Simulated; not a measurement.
Input for the program: R-MP2/def2-TZVPPD on H5InO (SMILES O.[InH3]), atoms moved off the minimum. Elements past Kr take the def2 small-core potentials; no spin–orbit coupling. Files ending in .json are basis or fitting sets from the Basis Set Exchange. The run froze 10 orbitals, filled d shells among them.

Input:
```yaml
crystal:
  periodic: [false, false, false]
  atoms:
    - {symbol: In, position_ang: [-0.44004775, 0.22012718, 0.00197268]}
    - {symbol: H, position_ang: [-0.89787419, 0.51061846, 1.55695565]}
    - {symbol: H, position_ang: [0.41502209, 1.49363541, -1.06708990]}
    - {symbol: H, position_ang: [-0.93823605, -1.26422395, -0.80806603]}
    - {symbol: O, position_ang: [1.82911154, -0.88078838, 0.36348358]}
    - {symbol: H, position_ang: [2.55133876, -0.36989847, -0.06318456]}
    - {symbol: H, position_ang: [1.80780868, -1.81565414, 0.06576047]}
basis:
  gaussian:
    orbitals: def2-TZVPPD.json
magnetization: {spin_polarized: false}
correlation: {method: mp2, electrons: outside_noble_gas}
scf: {lower_state_search: off}
output: {forces: true}
```

The head of its log:

```
WARN dft: RAYON_NUM_THREADS=1 ignored (pool sized by the plan → 1); use --threads N
Functional definition: HF
these checks for a lower state are left out or cut short: starts, cluster_reference, orbital_swaps, neighbouring_geometries, increment
integrals: 0.24 GiB planned
1199 factors; integrals over basis functions are off by at most 9.1e-4 eV
mean field: 0.48 GiB planned
mean field evaluation 1: about -7263.0592 eV, gradient 3.2e1 eV
mean field evaluation 2: about -7263.0797 eV, gradient 3.1e1 eV
mean field evaluation 4: about -7264.9841 eV, gradient 2.3e0 eV
mean field evaluation 8: about -7265.0080 eV, gradient 1.2e-1 eV
mean field -7265.00801719 eV, -266.9841202324 hartree, gradient 2.7e-6 eV, S^2 0.000000; 0 other end points of the search recorded, 0 dependent functions left out
10 core orbitals not correlated, not the lowest: weight in the atoms' cores, before any rotation towards them, 0.994 or more for the frozen orbitals, at most 0.004 for the correlated occupied ones
reference -7265.00801719 eV, -266.9841202324 hartree; 7, 7 occupied and 164, 164 virtual orbitals, 1199 factors
densities: 0.45 GiB planned
```

Question: What total energy does the run end on?

Answer: -267.3394 hartree.
